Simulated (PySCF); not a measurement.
C7H8CuN, charge +1, doublet (typed; the unrestricted solution is spin-contaminated), at the geometry of the source list (the multiplicity is a formal guess); PySCF with B3LYP/STO-3G.

Here is a job for PySCF.
```python
from pyscf import gto, scf, dft

mol = gto.M(
    atom='''
Cu   -0.157000   -0.059400   -0.229700
C    -2.087700   -0.647200   -0.994900
C    -1.127100   -1.601800   -1.390600
C    -0.173700   -0.950500   -2.200600
C    -0.544900    0.406300   -2.306000
C    -1.727800    0.593800   -1.561200
H    -2.982700   -0.848100   -0.429000
H    -1.161100   -2.657900   -1.178200
H     0.648700   -1.422000   -2.713500
H    -0.054800    1.149800   -2.913100
H    -2.299800    1.505300   -1.501300
C     2.203800    0.856200    3.288500
N     1.445500    0.562900    2.160500
C     0.811600    0.313300    1.216200
H     2.130800    1.922600    3.509600
H     3.247200    0.593900    3.105200
H     1.829200    0.282900    4.138400
''',
    basis='sto-3g',
    charge=1,
    spin=1,
    verbose=4,
)

mf = dft.UKS(mol)
mf.xc = 'b3lyp'
mf.kernel()
```

### Question
What does PySCF print? Leave out banner, timings and long lists.

### Answer

```
PySCF version 2.14.0

[INPUT] verbose = 4
[INPUT] num. atoms = 17
[INPUT] num. electrons = 85
[INPUT] charge = 1
[INPUT] spin (= nelec alpha-beta = 2S) = 1
[INPUT] symmetry False subgroup None
[INPUT] Mole.unit = angstrom
[INPUT] Symbol           X                Y                Z      unit          X                Y                Z       unit  Magmom
[...]
nuclear repulsion = 649.310695229048
number of shells = 40
number of NR pGTOs = 198
number of NR cGTOs = 66
basis = sto-3g
ecp = {}

******** <class 'pyscf.dft.uks.UKS'> ********
method = UKS
initial guess = minao
damping factor = 0
level_shift factor = 0
DIIS = <class 'pyscf.scf.diis.CDIIS'>
diis_start_cycle = 1
diis_space = 8
diis_damp = 0
SCF conv_tol = 1e-09
SCF conv_tol_grad = None
SCF max_cycles = 50
direct_scf = True
direct_scf_tol = 1e-13
number electrons alpha = 43  beta = 42
XC library pyscf.dft.libxc version 7.1.2
    S. Lehtola, C. Steigemann, M. J. T. Oliveira, and M. A. L. Marques,  SoftwareX 7, 1–5 (2018)
XC functionals = b3lyp
    P. J. Stephens, F. J. Devlin, C. F. Chabalowski, and M. J. Frisch,  J. Phys. Chem. 98, 11623 (1994)
radial grids:
    Treutler-Ahlrichs [JCP 102, 346 (1995); DOI:10.1063/1.469408] (M4) radial grids

becke partition: Becke, JCP 88, 2547 (1988); DOI:10.1063/1.454033
pruning grids: <function nwchem_prune>
grids dens level: 3
symmetrized grids: False
atomic radii adjust function: <function treutler_atomic_radii_adjust>
small_rho_cutoff = 0
Set gradient conv threshold to 3.16228e-05
tot grids = 211832
init E= -1943.45148925966

cycle= 1 E= -1918.14401988588  delta_E= 25.3  |g|= 4.11  |ddm|= 6.34
cycle= 2 E= -1930.38788780764  delta_E= -12.2  |g|= 2.42  |ddm|= 8.26

cycle= 3 E= -1899.62885348582  delta_E= 30.8  |g|= 4.93  |ddm|= 11.6
cycle= 4 E= -1939.22493501043  delta_E= -39.6  |g|= 3.08  |ddm|= 6.76
cycle= 5 E= -1907.77656438493  delta_E= 31.4  |g|= 4.17  |ddm|= 5.35

cycle= 6 E= -1908.85639532633  delta_E= -1.08  |g|=  4.4  |ddm|= 0.448
cycle= 7 E= -1918.45632898663  delta_E= -9.6  |g|= 5.73  |ddm|= 3.36
cycle= 8 E= -1928.6776626777  delta_E= -10.2  |g|=  4.8  |ddm|=  2.4
cycle= 9 E= -1929.65255054929  delta_E= -0.975  |g|= 4.79  |ddm|= 0.227
cycle= 10 E= -1911.45522396974  delta_E= 18.2  |g|= 5.17  |ddm|= 3.32
cycle= 11 E= -1926.20256400966  delta_E= -14.7  |g|= 3.09  |ddm|= 8.88
cycle= 12 E= -1935.38735172746  delta_E= -9.18  |g|=  2.3  |ddm|= 6.73
cycle= 13 E= -1920.81060876852  delta_E= 14.6  |g|= 5.15  |ddm|= 6.41
[...]
cycle= 18 E= -1935.88980398485  delta_E= -15.6  |g|= 5.21  |ddm|= 3.09
cycle= 19 E= -1933.56974844742  delta_E= 2.32  |g|= 5.67  |ddm|= 0.422
cycle= 20 E= -1931.48113435075  delta_E= 2.09  |g|= 3.09  |ddm|= 5.06

cycle= 21 E= -1912.7541490053  delta_E= 18.7  |g|= 4.12  |ddm|=  9.4

cycle= 22 E= -1941.38731629515  delta_E= -28.6  |g|= 1.16  |ddm|= 8.72
cycle= 23 E= -1922.13827653695  delta_E= 19.2  |g|= 5.77  |ddm|= 5.64
cycle= 24 E= -1919.39530616859  delta_E= 2.74  |g|= 5.02  |ddm|= 0.693
cycle= 25 E= -1938.35301870147  delta_E=  -19  |g|= 4.14  |ddm|= 3.41
cycle= 26 E= -1931.471760079  delta_E= 6.88  |g|= 6.08  |ddm|= 1.45
cycle= 27 E= -1919.38277305084  delta_E= 12.1  |g|= 4.92  |ddm|= 2.64
cycle= 28 E= -1920.10154340568  delta_E= -0.719  |g|= 5.06  |ddm|= 0.507
cycle= 29 E= -1921.12341238299  delta_E= -1.02  |g|= 4.99  |ddm|= 0.904
cycle= 30 E= -1920.00810586283  delta_E= 1.12  |g|= 4.71  |ddm|= 2.14
cycle= 31 E= -1928.57884604732  delta_E= -8.57  |g|= 3.12  |ddm|= 5.44
cycle= 32 E= -1925.6069695355  delta_E= 2.97  |g|= 4.89  |ddm|= 8.02
cycle= 33 E= -1923.4847811387  delta_E= 2.12  |g|= 4.91  |ddm|= 0.646
cycle= 34 E= -1904.91113155411  delta_E= 18.6  |g|= 4.89  |ddm|= 9.17
cycle= 35 E= -1942.070440109  delta_E= -37.2  |g|= 1.36  |ddm|= 10.9
cycle= 36 E= -1940.26550697666  delta_E=  1.8  |g|= 3.26  |ddm|= 3.75

cycle= 37 E= -1922.5668687445  delta_E= 17.7  |g|= 5.37  |ddm|= 3.29

cycle= 38 E= -1922.44183027915  delta_E= 0.125  |g|= 5.32  |ddm|= 0.183

cycle= 39 E= -1922.05479043183  delta_E= 0.387  |g|= 5.22  |ddm|= 0.184
cycle= 40 E= -1926.80391582346  delta_E= -4.75  |g|= 5.81  |ddm|= 2.59
cycle= 41 E= -1928.20177075765  delta_E= -1.4  |g|= 5.87  |ddm|= 0.285
cycle= 42 E= -1932.14629050775  delta_E= -3.94  |g|= 5.87  |ddm|= 1.58
cycle= 43 E= -1935.06166859849  delta_E= -2.92  |g|= 5.29  |ddm|= 1.44

cycle= 44 E= -1940.50822973827  delta_E= -5.45  |g|= 1.46  |ddm|= 4.63
cycle= 45 E= -1915.88391090332  delta_E= 24.6  |g|= 5.38  |ddm|= 8.67
cycle= 46 E= -1931.90845561151  delta_E=  -16  |g|=  4.1  |ddm|= 6.44
cycle= 47 E= -1925.07396226791  delta_E= 6.83  |g|= 5.45  |ddm|= 2.02
cycle= 48 E= -1921.71790887327  delta_E= 3.36  |g|= 5.06  |ddm|= 0.925
cycle= 49 E= -1929.5048052122  delta_E= -7.79  |g|= 5.18  |ddm|= 2.31
cycle= 50 E= -1933.68415700998  delta_E= -4.18  |g|= 3.97  |ddm|= 1.34
SCF not converged.
SCF energy = -1933.68415700998 after 50 cycles  <S^2> = 1.7544857  2S+1 = 2.8315972
```

Convergence was not reached.
